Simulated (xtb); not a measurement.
Relaxation of SnH2(SiH3)2 (start shape: tetrahedral). Method: GFN2-xTB in xtb 6.7.1.

```bash
xtb start.xyz --gfn 2 --chrg 0 --uhf 0 --ohess vtight --cycles 600 --iterations 500
```

```xyz
11

Sn     0.138359     1.000822    -0.156707
H      0.660981     2.108650     1.009373
H     -0.120020     1.804540    -1.622168
Si    -1.984397    -0.054986     0.595281
H     -2.800492    -0.418313    -0.584718
H     -1.679869    -1.273745     1.377801
H     -2.737653     0.897961     1.440740
Si     1.872452    -0.754745    -0.468506
H      1.822296    -1.257039    -1.859765
H      3.210001    -0.181139    -0.199728
H      1.618243    -1.872130     0.468124
```

Output:

```
   -------------------------------------------------
          |                Calculation Setup                |
           -------------------------------------------------

          program call               : xtb start.xyz --gfn 2 --chrg 0 --uhf 0 --ohess vtight --cycles 600 --iterations 500
          coordinate file            : start.xyz


           -------------------------------------------------
          |                 G F N 2 - x T B                 |
           -------------------------------------------------

        Reference                      10.1021/acs.jctc.8b01176
      * Hamiltonian:
        H0-scaling (s, p, d)           1.850000    2.230000    2.230000
        zeta-weighting                 0.500000
      * Dispersion:
        s8                             2.700000
        a1                             0.520000
        a2                             5.000000
        s9                             5.000000
      * Repulsion:
        kExp                           1.500000    1.000000
        rExp                           1.000000
      * Coulomb:
        alpha                          2.000000
        third order                    shell-resolved
        anisotropic                    true
        a3                             3.000000
        a5                             4.000000
        cn-shift                       1.200000
        cn-exp                         4.000000
        max-rad                        5.000000


          ...................................................
          :                      SETUP                      :
          :.................................................:
          :  # basis functions                  38          :
          :  # atomic orbitals                  35          :
          :  # shells                           17          :
          :  # electrons                        20          :
          :  max. iterations                   500          :
          :  Hamiltonian                  GFN2-xTB          :
          :  restarted?                      false          :
          :  GBSA solvation                  false          :
          :  PC potential                    false          :
          :  electronic temp.          300.0000000     K    :
          :  accuracy                    1.0000000          :
          :  -> integral cutoff          0.2500000E+02      :
          :  -> integral neglect         0.1000000E-07      :
          :  -> SCF convergence          0.1000000E-05 Eh   :
          :  -> wf. convergence          0.1000000E-03 e    :
          :  Broyden damping             0.4000000          :
          :  net charge                          0          :
          :  unpaired electrons                  0          :
          ...................................................

 iter      E             dE          RMSdq      gap      omega  full diag
   1     -9.4077787 -0.940778E+01  0.865E+00    4.46       0.0  T
   2     -9.5170131 -0.109234E+00  0.146E+01    3.47       1.0  T
   3     -9.6733408 -0.156328E+00  0.772E+00    3.78       1.0  T
   4     -9.6618470  0.114938E-01  0.526E+00    3.82       1.0  T
   5     -9.6894102 -0.275632E-01  0.587E-01    4.06       1.0  T
   6     -9.6897487 -0.338435E-03  0.162E-01    4.04       1.0  T
   7     -9.6897481  0.602413E-06  0.113E-01    4.04       1.0  T
   8     -9.6897518 -0.369462E-05  0.375E-02    4.04       1.0  T
   9     -9.6897539 -0.215148E-05  0.873E-03    4.05       3.5  T
  10     -9.6897540 -0.280685E-07  0.463E-03    4.05       6.5  T
  11     -9.6897540 -0.482996E-07  0.106E-03    4.05      28.6  T
  12     -9.6897540 -0.181108E-08  0.215E-04    4.05     140.3  T
  13     -9.6897540 -0.462510E-10  0.107E-04    4.05     281.9  T

   *** convergence criteria satisfied after 13 iterations ***

         #    Occupation            Energy/Eh            Energy/eV
      -------------------------------------------------------------
         1        2.0000           -0.7670676             -20.8730
       ...           ...                  ...                  ...
         4        2.0000           -0.4453257             -12.1179
         5        2.0000           -0.4405038             -11.9867
         6        2.0000           -0.4383372             -11.9278
         7        2.0000           -0.4377950             -11.9130
         8        2.0000           -0.4309979             -11.7280
         9        2.0000           -0.4021732             -10.9437
        10        2.0000           -0.3687868             -10.0352 (HOMO)
        11                         -0.2201165              -5.9897 (LUMO)
        12                         -0.2099599              -5.7133
        13                         -0.2061326              -5.6092
        14                         -0.1995341              -5.4296
        15                         -0.1947322              -5.2989
       ...                                ...                  ...
[...]

Topologies differ in total number of bonds
Writing topology from bond orders to xtbtopo.mol

molecular dipole:
                 x           y           z       tot (Debye)
 q only:       -0.020      -0.406       0.194
   full:       -0.037      -0.744       0.357       2.099
molecular quadrupole (traceless):
                xx          xy          yy          xz          yz          zz
 q only:        2.564      -0.594      -2.123      -0.708       1.129      -0.441
  q+dip:        2.266      -0.261      -3.350       0.172       2.746       1.083
   full:        4.198      -0.908      -3.869      -0.950       2.297      -0.329

           -------------------------------------------------
Molecule has the following symmetry elements: (sigma)
It seems to be the Cs point group
          |                Geometry Summary                 |
           -------------------------------------------------

      molecular mass/u    :      182.9446360
   center of mass at/Å    :        0.0237254       0.4508760      -0.2105516
  moments of inertia/u·Å² :        0.9824208E+02   0.3028973E+03   0.3831641E+03
rotational constants/cm⁻¹ :        0.1715928E+00   0.5565461E-01   0.4399586E-01

 * 10 selected distances

     #   Z          #   Z                                           value/Å
     1  50 Sn       2   1 H                                       1.6956037
     1  50 Sn       3   1 H                                       1.6954287
     1  50 Sn       4  14 Si                                      2.5285210 (max)
     4  14 Si       5   1 H                                       1.4541837
     4  14 Si       6   1 H                                       1.4609917
     4  14 Si       7   1 H                                       1.4538152
     1  50 Sn       8  14 Si                                      2.5285073
     8  14 Si       9   1 H                                       1.4541864
     8  14 Si      10   1 H                                       1.4538150 (min)
     8  14 Si      11   1 H                                       1.4609929

 * 3 distinct bonds (by element types)

   Z      Z             #   av. dist./Å        max./Å        min./Å
   1 H   14 Si          6     1.4563308     1.4609929     1.4538150
   1 H   50 Sn          2     1.6955162     1.6956037     1.6954287
  14 Si  50 Sn          2     2.5285142     2.5285210     2.5285073

           -------------------------------------------------
          |               Frequency Printout                |
           -------------------------------------------------
 projected vibrational frequencies (cm⁻¹)
eigval :       -0.00    -0.00    -0.00     0.00     0.00     0.00
eigval :      -30.71    30.42    68.40   210.86   289.93   323.53
eigval :      397.88   441.61   449.28   478.00   524.68   537.04
eigval :      755.41   768.21   783.16   789.67   790.22   794.63
eigval :      815.24  1536.49  1672.75  2252.82  2269.38  2314.41
eigval :     2316.51  2324.16  2328.03
 reduced masses (amu)
   1: 26.27   2: 43.35   3: 93.59   4: 87.87   5: 58.73   6: 45.35   7:  1.31   8:  4.14
   9: 41.62  10:  7.28  11: 37.13  12: 47.99  13:  1.86  14:  2.44  15:  5.30  16:  5.33
  17:  6.43  18:  2.29  19:  2.31  20:  2.88  21:  2.00  22:  1.85  23:  1.96  24:  1.84
  25:  2.46  26:  1.97  27:  2.10  28:  1.81  29:  1.81  30:  1.62  31:  1.65  32:  2.15
  33:  2.16
 IR intensities (km·mol⁻¹)
   1:  0.47   2:  0.34   3:  0.07   4:  0.19   5:  0.64   6:  0.69   7:  0.00   8:  0.46
   9:  0.39  10: 36.00  11:  1.21  12: 10.32  13:  0.07  14:100.22  15: 13.94  16: 10.74
  17:879.66  18:  5.41  19:389.47  20:820.37  21: 69.02  22:  0.82  23:244.08  24:272.33
  25:131.91  26:603.42  27:591.99  28: 37.03  29:502.45  30:347.07  31: 68.84  32: 19.79
  33:735.39
 Raman intensities (Ä⁴*amu⁻¹)
   1:  0.00   2:  0.00   3:  0.00   4:  0.00   5:  0.00   6:  0.00   7:  0.00   8:  0.00
   9:  0.00  10:  0.00  11:  0.00  12:  0.00  13:  0.00  14:  0.00  15:  0.00  16:  0.00
  17:  0.00  18:  0.00  19:  0.00  20:  0.00  21:  0.00  22:  0.00  23:  0.00  24:  0.00
  25:  0.00  26:  0.00  27:  0.00  28:  0.00  29:  0.00  30:  0.00  31:  0.00  32:  0.00
  33:  0.00
 output can be read by thermo (or use thermo option).
 writing <g98.out> molden fake output.
 recommended (thermochemical) frequency scaling factor: 1.0
           -------------------------------------------------
          |             Thermodynamic Functions             |
           -------------------------------------------------

cs  symmetry found (for desy threshold:  0.10E+00) used in thermo

          ...................................................
          :                      SETUP                      :
          :.................................................:
          :  # frequencies                          26      :
          :  # imaginary freq.                       1      :
          :  linear?                             false      :
          :  only rotor calc.                    false      :
          :  symmetry                               cs      :
          :  rotational number                       1      :
          :  scaling factor                  1.0000000      :
          :  rotor cutoff                   50.0000000 cm⁻¹ :
          :  imag. cutoff                  -20.0000000 cm⁻¹ :
          :.................................................:

    mode    ω/cm⁻¹     T·S(HO)/kcal·mol⁻¹    T·S(FR)/kcal·mol⁻¹   T·S(vib)
   ------------------------------------------------------------------------
       1     30.42    -1.72974 ( 12.06%)    -1.20310 ( 87.94%)    -1.26659
       2     68.40    -1.25188 ( 77.79%)    -0.96344 ( 22.21%)    -1.18782
       3    210.86    -0.60709 ( 99.68%)    -0.63012 (  0.32%)    -0.60717
       4    289.93    -0.43959 ( 99.91%)    -0.53581 (  0.09%)    -0.43967
   ------------------------------------------------------------------------

   temp. (K)  partition function   enthalpy   heat capacity  entropy
                                   cal/mol     cal/K/mol   cal/K/mol   J/K/mol
 298.15  VIB   158.                 3214.403     20.746     19.072
         ROT  0.258E+06              888.752      2.981     27.743
         INT  0.407E+08             4103.155     23.727     46.815
         TR   0.239E+28             1481.254      4.968     41.500
         TOT                        5584.4093    28.6949    88.3150   369.5101

       T/K    H(0)-H(T)+PV         H(T)/Eh          T*S/Eh         G(T)/Eh
   ------------------------------------------------------------------------
    298.15    0.889932E-02    0.687302E-01    0.419613E-01    0.267689E-01
   ------------------------------------------------------------------------

         :::::::::::::::::::::::::::::::::::::::::::::::::::::
         ::                  THERMODYNAMIC                  ::
         :::::::::::::::::::::::::::::::::::::::::::::::::::::
         :: total free energy          -9.603773305444 Eh   ::
         ::.................................................::
         :: total energy               -9.630542159458 Eh   ::
         :: zero point energy           0.059830857703 Eh   ::
         :: G(RRHO) w/o ZPVE           -0.033062003690 Eh   ::
         :: G(RRHO) contrib.            0.026768854013 Eh   ::
         :::::::::::::::::::::::::::::::::::::::::::::::::::::
imag cut-off (cm-1) :    5.00
 found            1  significant imaginary frequency
 writing imag mode distorted coords to xtbhess.xyz
 for further optimization.

optimized geometry written to: xtbopt.xyz


           -------------------------------------------------
          | TOTAL ENERGY               -9.630542159458 Eh   |
          | TOTAL ENTHALPY             -9.561811979036 Eh   |
          | TOTAL FREE ENERGY          -9.603773305444 Eh   |
          | GRADIENT NORM               0.001779211399 Eh/α |
          | HOMO-LUMO GAP               3.817663088594 eV   |
           -------------------------------------------------
```

xtb reports convergence, but the final gradient norm is 0.0018 Eh/bohr, too large for a stationary point.
